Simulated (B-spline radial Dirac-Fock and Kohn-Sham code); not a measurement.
# Electron momentum distribution of Th⁵⁰⁺: Compton profiles

System: the Th⁵⁰⁺ ion in the configuration [Kr] 4d4.

Method: the impulse approximation on Dirac-Fock orbitals of the configuration average with a finite nucleus. Computed with a radial B-spline solver. pz is in atomic units of momentum; subshell profiles are per electron, for a selection of subshells; open shells are spread over both j values by their weights.

```tsv
pz	J total	J 2s1/2	J 2p1/2	J 4d3/2	J 4d5/2
0	1.575	0.0275	0.0132	0.0512	0.0521
0.5	1.572	0.0275	0.0132	0.0512	0.0521
0.69	1.568	0.0275	0.0132	0.0512	0.0521
0.96	1.562	0.0274	0.0132	0.0512	0.0521
1.3	1.550	0.0274	0.0132	0.0512	0.0521
1.8	1.526	0.0272	0.0132	0.0511	0.0521
2.5	1.479	0.0270	0.0132	0.0510	0.0520
3.5	1.387	0.0265	0.0132	0.0505	0.0514
4.8	1.234	0.0256	0.0132	0.0479	0.0485
6.6	1.003	0.0240	0.0132	0.0392	0.0392
9.1	0.7449	0.0212	0.0131	0.0217	0.0209
13	0.5090	0.0163	0.0127	0.00539	0.00509
17	0.3523	0.0115	0.0120	0.00298	0.00313
24	0.1856	0.00523	0.00991	0.00238	0.00236
33	0.09081	0.00165	0.00681	0.000875	0.000796
46	0.03867	0.000682	0.00340	0.000158	0.000130
```

J(0) = 1.575. The 4p3/2 subshell gives the largest part, 18 %.

Mean momentum ⟨p⟩ by subshell (a.u.): 1s1/2 107, 2s1/2 38.0, 2p1/2 49.4, 2p3/2 40.3, 3s1/2 19.2, 3p1/2 22.8, 3p3/2 20.2, 3d3/2 24.1, 3d5/2 23.3, 4s1/2 11.6, 4p1/2 13.0, 4p3/2 12.0, 4d3/2 13.6, 4d5/2 13.3.
